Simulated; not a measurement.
Gd V, configuration [Xe] 4f6.

Calculated with a radial shooting solver on a logarithmic mesh with Libxc functionals: Dirac Kohn-Sham, LDA (Slater exchange, VWN5 correlation), spin-unpolarised, spherical densities, finite nucleus; open shells are shared between the two j in proportion to 2j + 1; Fermi nuclear charge, rms radius 5.1569 fm.

Energy parts (eV):
total: -306635.30
kinetic: 334257.81
electron-nucleus: -750669.36
Hartree: 116324.37
exchange-correlation: -6548.12

Orbitals (lengths in bohr, moments of r in powers of bohr; <r^-3> diverges for s and p1/2; r(90%) holds 90 % of the orbital's charge):
[
 {"orbital": "1s1/2", "occ.": "2", "eigenvalue (eV)": "-50041.24", "r(90%)": "0.0397", "<1/r>": "71.58", "<r^-3>": "-", "small-component weight": "5.68e-02"},
 {"orbital": "2s1/2", "occ.": "2", "eigenvalue (eV)": "-8299.053", "r(90%)": "0.144", "<1/r>": "17.08", "<r^-3>": "-", "small-component weight": "1.25e-02"},
 {"orbital": "2p1/2", "occ.": "2", "eigenvalue (eV)": "-7886.428", "r(90%)": "0.128", "<1/r>": "17.07", "<r^-3>": "-", "small-component weight": "1.26e-02"},
 {"orbital": "2p3/2", "occ.": "4", "eigenvalue (eV)": "-7191.485", "r(90%)": "0.137", "<1/r>": "15.08", "<r^-3>": "9895", "small-component weight": "1.17e-02"},
 {"orbital": "3s1/2", "occ.": "2", "eigenvalue (eV)": "-1876.598", "r(90%)": "0.359", "<1/r>": "6.222", "<r^-3>": "-", "small-component weight": "3.97e-03"},
 {"orbital": "3p1/2", "occ.": "2", "eigenvalue (eV)": "-1697.211", "r(90%)": "0.351", "<1/r>": "6.142", "<r^-3>": "-", "small-component weight": "3.91e-03"},
 {"orbital": "3p3/2", "occ.": "4", "eigenvalue (eV)": "-1554.738", "r(90%)": "0.370", "<1/r>": "5.638", "<r^-3>": "2096", "small-component weight": "3.65e-03"},
 {"orbital": "3d3/2", "occ.": "4", "eigenvalue (eV)": "-1243.497", "r(90%)": "0.342", "<1/r>": "5.518", "<r^-3>": "352.3", "small-component weight": "3.54e-03"},
 {"orbital": "3d5/2", "occ.": "6", "eigenvalue (eV)": "-1212.431", "r(90%)": "0.347", "<1/r>": "5.393", "<r^-3>": "313.2", "small-component weight": "3.46e-03"},
 {"orbital": "4s1/2", "occ.": "2", "eigenvalue (eV)": "-414.7288", "r(90%)": "0.794", "<1/r>": "2.611", "<r^-3>": "-", "small-component weight": "1.27e-03"},
 {"orbital": "4p1/2", "occ.": "2", "eigenvalue (eV)": "-344.8087", "r(90%)": "0.820", "<1/r>": "2.507", "<r^-3>": "-", "small-component weight": "1.20e-03"},
 {"orbital": "4p3/2", "occ.": "4", "eigenvalue (eV)": "-312.7352", "r(90%)": "0.863", "<1/r>": "2.335", "<r^-3>": "472.6", "small-component weight": "1.11e-03"},
 {"orbital": "4d3/2", "occ.": "4", "eigenvalue (eV)": "-197.1449", "r(90%)": "0.941", "<1/r>": "2.122", "<r^-3>": "67.79", "small-component weight": "9.43e-04"},
 {"orbital": "4d5/2", "occ.": "6", "eigenvalue (eV)": "-191.3126", "r(90%)": "0.956", "<1/r>": "2.080", "<r^-3>": "59.44", "small-component weight": "9.19e-04"},
 {"orbital": "4f5/2", "occ.": "2.57143", "eigenvalue (eV)": "-54.3746", "r(90%)": "1.33", "<1/r>": "1.602", "<r^-3>": "8.979", "small-component weight": "5.77e-04"},
 {"orbital": "4f7/2", "occ.": "3.42857", "eigenvalue (eV)": "-53.5470", "r(90%)": "1.34", "<1/r>": "1.586", "<r^-3>": "8.685", "small-component weight": "5.68e-04"},
 {"orbital": "5s1/2", "occ.": "2", "eigenvalue (eV)": "-91.2862", "r(90%)": "1.85", "<1/r>": "1.037", "<r^-3>": "-", "small-component weight": "2.95e-04"},
 {"orbital": "5p1/2", "occ.": "2", "eigenvalue (eV)": "-70.9200", "r(90%)": "2.05", "<1/r>": "0.9339", "<r^-3>": "-", "small-component weight": "2.45e-04"},
 {"orbital": "5p3/2", "occ.": "4", "eigenvalue (eV)": "-65.8726", "r(90%)": "2.16", "<1/r>": "0.8766", "<r^-3>": "74.08", "small-component weight": "2.22e-04"}
]

The highest occupied level is 4f7/2 at -53.547 eV. The density falls to 0.001 e/bohr^3 at r = 3.09 bohr. Summed over all electrons, <r^2> = 32.01 bohr^2, which gives a Langevin (diamagnetic) susceptibility term of -25.4 x 10^-6 cm^3/mol.

Timing: the calculation behind this took 0.19 s of wall time on one thread (processor not recorded).
